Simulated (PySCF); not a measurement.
Match the calculated data to a structure.

All candidates are C5H8N2S.

- UV, strongest line: among the 8 lowest singlet transitions: S2 at 5.43 eV (229 nm, f = 0.206) [TDDFT PBE0/def2-SVPD]
- 13C NMR: chemical shifts (computed TMS as zero) by class: 167.3 (1 C), 160.8 (1 C), 27.1 (1 C), 17.4 (1 C), 17.1 (1 C) ppm [GIAO PBE0/pcSseg-1]
- Rotational structure: rotational constants A, B, C: 2.761, 1.496, 1.057 GHz [GFN2-xTB]
- UV, first state: lowest singlet excitation: 5.07 eV (245 nm, f = 0.000) [TDDFT PBE0/def2-SVPD]
- Dipole: 2.52 D [PBE0/def2-SVPD]
- Polarisability: 88.8 au [PBE0/def2-SVPD]
- NMR, other nuclei: isotropic shieldings of nuclei other than C and H, by class: -127 (1 N), -125 (1 N), -3 (1 S) ppm [GIAO PBE0/pcSseg-1]
- 1H NMR: chemical shifts (computed TMS as zero) by class: 3.10 (2 H), 2.80 (3 H), 1.28 (3 H) ppm [GIAO PBE0/pcSseg-1]
- Triplet: lowest triplet excitation (Tamm–Dancoff): 3.82 eV [TDA PBE0/def2-SVPD]

Electronic properties: PySCF, gas phase, density fitting. Levels stand in brackets. One conformer (not necessarily the lowest) at the GFN2-xTB geometry, without solvent, vibrations or thermal averaging. NMR values are class means; diastereotopic atoms form classes of their own.

Question: Which candidate is it?
A. `CCCc1ncns1`
B. `CCc1nnc(C)s1`
C. `CC(C)c1ncns1`
D. `CCc1nsnc1C`
E. `CC(C)c1nncs1`

Answer: D. It is `CCc1nsnc1C`. Numbering: `[CH3:1][CH2:2][c:3]1[n:4][s:5][n:6][c:7]1[CH3:8]`. Its formula, C5H8N2S, gives 3 degrees of unsaturation: 1 ring and 2 π bonds in the structure found (Kekulé form). 5 carbons fall into 5 classes; from least to most shielded: substituted aromatic carbon [C3] (167.3 ppm), substituted aromatic carbon [C7] (160.8 ppm), benzylic-type carbon [C2] (27.1 ppm), benzylic-type carbon [C8] (17.4 ppm), methyl carbon [C1] (17.1 ppm). Hydrogen classes from least to most shielded: 2 H on a benzylic-type carbon, C2 (3.10 ppm), 3 H on a benzylic-type carbon, C8 (2.80 ppm, a mean of values up to 0.7 ppm apart in this geometry), 3 H on a methyl carbon, C1 (1.28 ppm). The other shieldings belong to: -127 ppm, pyridine-type nitrogen [N6]; -125 ppm, pyridine-type nitrogen [N4]; -3 ppm, ring sulfur [S5]. S1 is mainly HOMO−1→LUMO (weight 0.99); the largest Löwdin shares of the orbital it empties are 0.40 on each of 2 atoms of one kind (pyridine-type nitrogen), 0.07 on the ring sulfur and 0.04 on a substituted aromatic carbon, of the orbital it fills 0.23 on each of 2 atoms of one kind (pyridine-type nitrogen), 0.23 on the ring sulfur and 0.12 on a substituted aromatic carbon. The optimised geometry has point group C1 and is an asymmetric top.

The others, at the same levels:
- `CCc1nnc(C)s1` fails: its computed 13C shifts are 177.9 (1 C), 170.1 (1 C), 28.8 (1 C), 20.5 (1 C), 18.7 (1 C) ppm, rotational constant A is 4.164 GHz (against 2.761 GHz) and smallest rotational constant is 1.002 GHz (against 1.057 GHz).
- `CCCc1ncns1` fails: its computed 13C shifts are 203.2 (1 C), 164.5 (1 C), 37.6 (1 C), 28.9 (1 C), 14.6 (1 C) ppm, 1H shifts are 8.49 (1 H), 3.30 (2 H), 1.88 (2 H), 0.87 (3 H) ppm and strongest line among the 8 lowest singlet transitions is S2 at 5.69 eV (218 nm, f = 0.073) (against S2 at 5.43 eV).
- `CC(C)c1ncns1` fails: its computed lowest singlet excitation is 5.28 eV (235 nm, f = 0.001) (against 5.07 eV), strongest line among the 8 lowest singlet transitions is S2 at 5.81 eV (213 nm, f = 0.103) (against S2 at 5.43 eV) and rotational constant A is 3.452 GHz (against 2.761 GHz).
- `CC(C)c1nncs1` fails: it has 4 carbon classes against 5; its computed 13C shifts are 180.9 (1 C), 150.5 (1 C), 34.3 (1 C), 26.2 (2 C) ppm, 1H shifts are 8.34 (1 H), 3.27 (1 H), 1.58 (6 H) ppm and lowest singlet excitation is 4.67 eV (266 nm, f = 0.000) (against 5.07 eV).

Each candidate is one conformer, not necessarily the lowest. The conformers computed, where there is a choice (atom-mapped SMILES and torsion angles):
- `[CH3:1][CH2:2][c:3]1[n:4][s:5][n:6][c:7]1[CH3:8]`: C1–C2–C3–N4 90°
- `[CH3:1][CH2:2][c:3]1[n:4][n:5][c:6]([CH3:7])[s:8]1`: C1–C2–C3–N4 109°
- `[CH3:1][CH2:2][CH2:3][c:4]1[n:5][cH:6][n:7][s:8]1`: C1–C2–C3–C4 65°, C2–C3–C4–N5 -134°
- `[CH3:1][CH:2]([CH3:3])[c:4]1[n:5][cH:6][n:7][s:8]1`: C1–C2–C4–N5 -56°
- `[CH3:1][CH:2]([CH3:3])[c:4]1[n:5][n:6][cH:7][s:8]1`: C1–C2–C4–N5 -61°

Wall times with 16 atoms in the input: PBE0/pcSseg-1 NMR shielding (4 runs), 20 to 39 s each; TDDFT PBE0/def2-SVPD (4 runs), 41 to 60 s each. They ran on one thread of AMD EPYC 9R14 or Arm Neoverse V1 (where recorded). Each time covers all that its run computed. Some hosts were shared, so the times are rough.
